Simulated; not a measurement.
The gradient vanishes at this geometry of ZrH3(OH) (point group C3v).

```xyz
6

Zr     0.0014     0.4682    -0.1839
H      1.5410     0.6730    -1.2069
H     -0.0078     1.6491     1.2529
H     -1.5252     0.6732    -1.2263
O     -0.0032    -1.2866     0.5090
H     -0.0062    -2.1768     0.8551
```
Charge 0, spin multiplicity 1.

Minimum or saddle, according to CAM-B3LYP/def2-TZVP with def2 ECPs, restricted?

Minimum. Vibrational wavenumbers (cm⁻¹): 281, 282, 404, 404, 539, 612, 612, 780, 1676, 1676, 1730, 3964.
